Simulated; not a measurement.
The mean radii <r> (bohr) of the occupied orbitals of an atom or ion are listed with their occupations. Calculated with a radial shooting solver on a logarithmic mesh with Libxc functionals: non-relativistic Kohn-Sham, PBE, spin-polarised, spherical densities, point nucleus.

| orbital | occ. | <r> |
|---|---|---|
| 1s down | 1 | 0.01527 |
| 1s up | 1 | 0.01527 |
| 2s up | 1 | 0.06372 |
| 2s down | 1 | 0.06372 |
| 2p up | 3 | 0.05368 |
| 2p down | 3 | 0.05368 |
| 3s up | 1 | 0.1577 |
| 3s down | 1 | 0.1577 |
| 3p up | 3 | 0.1493 |
| 3p down | 3 | 0.1493 |
| 3d up | 5 | 0.1290 |
| 3d down | 5 | 0.1289 |
| 4s up | 1 | 0.3321 |
| 4s down | 1 | 0.3320 |
| 4p up | 3 | 0.3302 |
| 4p down | 3 | 0.3301 |
| 4d up | 5 | 0.3237 |
| 4d down | 5 | 0.3236 |
| 4f up | 7 | 0.3053 |
| 4f down | 7 | 0.3052 |
| 5s up | 1 | 0.6675 |
| 5s down | 1 | 0.6662 |
| 5p up | 3 | 0.6895 |
| 5p down | 3 | 0.6883 |
| 5d up | 5 | 0.7453 |
| 5d down | 5 | 0.7445 |
| 6s up | 1 | 1.369 |
| 6s down | 1 | 1.384 |
| 5f up | 6 | 0.9112 |
| 6p up | 3 | 1.471 |
| 6p down | 3 | 1.489 |

Name the element and its charge. Open shells, if any, are filled with parallel spins first.

Answer. Z = 99, einsteinium, charge +7: Es7+ in [Rn] 5f6. The 1s radius gives Z: for a bare nucleus <r> = 1.5/Z, 0.01515 bohr for Z = 99, and screening makes it slightly larger (0.01527 here). The occupations add up to 92, and the charge is Z minus that.

Cost: the calculation behind this took 0.34 s of wall time on one thread (processor not recorded).
